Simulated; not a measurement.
Program: an electronic-structure code.

input.yaml

```yaml
crystal:
  periodic: [false, false, false]
  atoms:
    - { symbol: W, position_ang: [0.210635, 0.118523, 0.188993] }
    - { symbol: F, position_ang: [-0.532775, -0.049005, 1.928801] }
    - { symbol: F, position_ang: [1.919098, -0.363748, -0.483143] }
    - { symbol: H, position_ang: [-0.502656, 1.354361, -0.704752] }
    - { symbol: H, position_ang: [-1.379273, -0.220039, -0.186753] }
    - { symbol: H, position_ang: [-0.297292, -1.433991, -0.124735] }
    - { symbol: H, position_ang: [-0.193141, -0.374851, -1.352838] }
    - { symbol: O, position_ang: [1.559729, 1.547488, 1.399055] }
    - { symbol: H, position_ang: [2.509608, 1.422518, 1.267277] }
    - { symbol: H, position_ang: [1.387969, 1.526446, 2.350794] }
magnetization:
  spin_polarized: true
  initial_magnetization: 1
basis:
  gaussian: { orbitals: def2-SVP }
hamiltonian:
  xc: pbe0
  dispersion: d4
neb:
  order_check: false
  images: 5
  f_tol: 0.03
  max_iterations: 8
  spring: 0.5
  final_atoms:
    - { symbol: W, position_ang: [0.73599356, 0.0465514, -0.44550719] }
    - { symbol: F, position_ang: [0.38012775, 1.21438421, 2.97438221] }
    - { symbol: F, position_ang: [1.77476563, -1.3636531, -1.10844847] }
    - { symbol: H, position_ang: [-0.89025468, 0.34232471, -0.76390334] }
    - { symbol: H, position_ang: [-0.30955407, 0.15690314, 0.87323338] }
    - { symbol: H, position_ang: [-0.2890885, -1.23529537, -0.12631812] }
    - { symbol: H, position_ang: [0.31118778, 1.00174786, -1.76734668] }
    - { symbol: O, position_ang: [1.6681207, 1.21089021, 0.66016781] }
    - { symbol: H, position_ang: [1.47741373, 1.41510251, 1.59596988] }
    - { symbol: H, position_ang: [-0.1768099, 0.73874642, 2.39046952] }
  initial_path:
    images:
      - { positions_ang: [[0.210635, 0.118523, 0.188993], [-0.532775, -0.049005, 1.928801], [1.919098, -0.363748, -0.483143], [-0.502656, 1.354361, -0.704752], [-1.379273, -0.220039, -0.186753], [-0.297292, -1.433991, -0.124735], [-0.193141, -0.374851, -1.352838], [1.559729, 1.547488, 1.399055], [2.509608, 1.422518, 1.267277], [1.387969, 1.526446, 2.350794]] }
      - { positions_ang: [[0.14471115, 0.06756318, 0.13136596], [-0.37426261, 0.01699657, 2.02164624], [1.90003742, -0.25409518, -0.29699444], [-0.32915366, 1.46279379, -0.51221903], [-1.4882673, -0.15801061, -0.13747519], [-0.19556937, -1.53878477, -0.03003105], [-0.10620403, -0.30913655, -1.46756785], [1.52853627, 1.54910176, 1.14569127], [2.39912825, 1.32998639, 1.25423685], [1.20294588, 1.36128742, 2.17404625]] }
      - { positions_ang: [[0.0787873, 0.01660335, 0.07373891], [-0.21575021, 0.08299814, 2.11449148], [1.88097684, -0.14444236, -0.11084588], [-0.15565132, 1.57122658, -0.31968607], [-1.5972616, -0.09598222, -0.08819739], [-0.09384674, -1.64357853, 0.06467289], [-0.01926706, -0.24342211, -1.5822977], [1.49734354, 1.55071552, 0.89232754], [2.2886485, 1.23745477, 1.24119671], [1.01792275, 1.19612885, 1.99729851]] }
      - { positions_ang: [[0.01286346, -0.03435647, 0.01611187], [-0.05723782, 0.14899971, 2.20733671], [1.86191626, -0.03478954, 0.07530267], [0.01785102, 1.67965936, -0.1271531], [-1.7062559, -0.03395383, -0.03891958], [0.0078759, -1.7483723, 0.15937684], [0.06766991, -0.17770766, -1.69702756], [1.46615081, 1.55232929, 0.63896381], [2.17816875, 1.14492316, 1.22815656], [0.83289963, 1.03097027, 1.82055076]] }
      - { positions_ang: [[0.25390682, -0.00738718, -0.13776115], [0.08855071, 0.50412788, 2.46301855], [1.83286605, -0.47774406, -0.31928104], [-0.28485088, 1.23388115, -0.33940318], [-1.24068862, 0.02966516, 0.26513141], [-0.09111224, -1.57734665, 0.06414518], [0.14884253, 0.21544418, -1.72046726], [1.5334741, 1.43851626, 0.64603181], [1.94458374, 1.23498294, 1.350761], [0.49632979, 0.93356232, 2.01052368]] }
      - { positions_ang: [[0.49495019, 0.01958211, -0.29163417], [0.23433923, 0.85925604, 2.71870038], [1.80381584, -0.92069858, -0.71386476], [-0.58755278, 0.78810293, -0.55165326], [-0.77512135, 0.09328415, 0.5691824], [-0.19010037, -1.40632101, -0.03108647], [0.23001515, 0.60859602, -1.74390697], [1.6007974, 1.32470324, 0.65309981], [1.71099873, 1.32504273, 1.47336544], [0.15975995, 0.83615437, 2.2004966]] }
      - { positions_ang: [[0.73599356, 0.0465514, -0.44550719], [0.38012775, 1.21438421, 2.97438221], [1.77476563, -1.3636531, -1.10844847], [-0.89025468, 0.34232471, -0.76390334], [-0.30955407, 0.15690314, 0.87323338], [-0.2890885, -1.23529537, -0.12631812], [0.31118778, 1.00174786, -1.76734668], [1.6681207, 1.21089021, 0.66016781], [1.47741373, 1.41510251, 1.59596988], [-0.1768099, 0.73874642, 2.39046952]] }
```

Run as:

```bash
$ dft run input.yaml --threads 2 --pin off --max-ram 3072MiB --backend cpu --events-out ev --progress --plain --runs-dir out
```

Problem. What does the program answer?

Solution. The program refused the input.

```
Error: a molecule whose nuclei and cores have a total charge of 46 cannot have a net charge of 0 together with 1 unpaired electrons
```

The PBE0-D4/def2-SVP path search behind this (10 atoms in its input) lasted 0.04 s of wall time on 2 threads of Intel Xeon Platinum 8488C (Sapphire Rapids), with a peak memory of 0.053 GiB. The host was shared, so the time is rough. The program was a development build.
